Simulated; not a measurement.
Reactions of BrClH₃NOSi (`N[Si](O)(Cl)Br`).

Calculated with an electronic-structure code (gas phase, PBE0-D4/def2-TZVP geometries, no zero-point term in ΔE). CBS: MP2 limit from def2 TZ/QZ plus the TZ coupled-cluster correction, frozen cores. This one scheme is used for every species, atoms too. DFT in def2-TZVPP. Open shells (•) are unrestricted, without spin–orbit coupling. Spin–orbit coupling would lower the free atoms: a little for Cl, O, Si; clearly for Br. Elements past krypton have def2 core potentials. For Br, Ga, Sb outer-core shells are correlated without core-valence functions, so the limit isn't a true one: a few kJ/mol of doubt a bond, and 10 to 20 or more in all where bonds break to atoms. Scalar relativity is left out up to krypton. Each species was taken in one conformer, which may not be the lowest.

| reaction | ωB97X-V (eV) | PBE0-D4 (eV) | PBE-D4 (eV) | MP2/CBS(def2) (eV) | CCSD(T)/CBS(def2) (eV) |
| --- | --- | --- | --- | --- | --- |
| `N[Si](O)(Cl)Br` + HBr → `O[Si](Cl)(Br)Br` + NH₃ | -0.16 | -0.22 | -0.25 | -0.27 | -0.21 |
| `N[Si](O)(Cl)Br` + stibine → `N[Si](O)(Cl)[SbH2]` + HBr | 0.72 | 0.65 | 0.59 | 0.66 | 0.66 |
| `N[Si](O)(Cl)Br` + `C=[CH][Ga]([Cl])[Cl]` → `C=C[Si](N)(O)Cl` + `[Cl][Ga]([Cl])[Br]` | -0.23 | -0.23 | -0.20 | -0.13 | -0.17 |
| `N[Si](O)(Cl)Br` + `[OH][AlH][Cl]` → `N[SiH](O)Cl` + `[OH][Al]([Cl])[Br]` | -0.59 | -0.57 | -0.54 | -0.60 | -0.62 |
| `N[Si](O)(Cl)Br` + CH₄ → `C[Si](N)(O)Cl` + HBr | 0.92 | 0.94 | 0.93 | 1.02 | 0.95 |
| `N[Si](O)(Cl)Br` → Br• + Cl• + 3 H• + N• + O• + Si• | 29.80 | 29.53 | 30.16 | 30.86 | 29.89 |
| `N[Si](O)(Cl)Br` + `[NH2][Al]([F])[O][SiH3]` → `O[Si](F)(Cl)Br` + `[NH2][Al]([NH2])[O][SiH3]` | 0.26 | 0.28 | 0.28 | 0.30 | 0.27 |
| `N[Si](O)(Cl)Br` + `[SiH3][SiH]1NCN1` → `O[Si]([SiH3])(Cl)Br` + `N[SiH]1NCN1` | -0.30 | -0.31 | -0.33 | -0.34 | -0.32 |
| `N[Si](O)(Cl)Br` + H–F → `N[Si](O)(F)Cl` + HBr | -0.65 | -0.53 | -0.52 | -0.49 | -0.58 |
| `N[Si](O)(Cl)Br` + SiH₄ → `O[Si]([SiH3])(Cl)Br` + NH₃ | 0.69 | 0.58 | 0.49 | 0.74 | 0.69 |

Largest T1 diagnostic: 0.014, for `[SbH3]`.

Wall times of runs on species here (2 to 13 atoms): PBE-D4/def2-TZVPP single point (23 runs), 0.2 to 11 s each on 2 to 4 threads, plus one NVIDIA H100 GPU for one of the runs; CCSD(T)/def2-TZVPP single point (23 runs), 0.25 s to 5.3 min each on 2 to 4 threads, plus one NVIDIA H100 GPU for 2 of the runs. They ran on various AMD EPYC and Arm Neoverse processors (where recorded). Some hosts and some GPUs were shared, so the times are rough. The program was a development build.
